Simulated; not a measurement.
Task: Excited configurations of Lr XXVIII: one electron is placed in a higher orbital outside [Xe] 4f14 5d7. The ground configuration is [Xe] 4f14 5d8. Method: scalar-relativistic Kohn-Sham, BLYP, spin-polarised, spherical densities, point nucleus; open shells are filled with parallel spins first (spin-orbit coupling, left out, can overturn this in heavy ions); computed with a radial shooting solver on a logarithmic mesh with Libxc functionals. Excitation = E - E(ground); binding = E(ion) - E, where the ion is the core of charge +28; n* = 28/sqrt(2 binding) in atomic units. These energies are relativistic, and a one-electron ion of charge +28 with no core already has n* below n in this formula (scalar-relativistic equation, point nucleus: 6s 5.982, 6p 5.989, 6d 5.994, 7s 6.981, 7d 6.994, 7f 6.996). The quantum defect is therefore taken as that value minus n*, so that it holds no relativistic shift of the bare ion.

| outer orbital | excitation (eV) | binding (eV) | n* | quantum defect | eigenvalue (eV) | <r> (bohr) |
|---|---|---|---|---|---|---|
| 6s | 173.39 | 650.72 | 4.049 | 1.933 | -638.88 | 0.9028 |
| 6d | 334.13 | 489.98 | 4.666 | 1.328 | -480.36 | 1.092 |
| 7s | 409.04 | 415.07 | 5.069 | 1.912 | -408.46 | 1.401 |
| 7d | 493.56 | 330.55 | 5.681 | 1.313 | -325.01 | 1.654 |
| 7f | 537.66 | 286.45 | 6.102 | 0.894 | -281.24 | 1.807 |

Estimate the row for 6p.

Result: excitation (eV) 254.83; binding (eV) 569.28; n* 4.329; quantum defect 1.660; eigenvalue (eV) -558.70; <r> (bohr) 0.9970. The Delta-SCF ionisation energy is 824.11 eV (NIST Atomic Spectra Database: 814 eV, theoretical). Self-interaction in the functional shifts the binding energies and quantum defects, so they are the method's values and not measured ones. Open shells are spherical and high-spin; term and fine-structure splittings are not resolved. Spin-orbit splitting is averaged out at the scalar-relativistic level.

Time and hardware: 8 timed runs behind this took 0.33 to 0.35 s of wall time each (median 0.35 s), on one thread (processor not recorded).
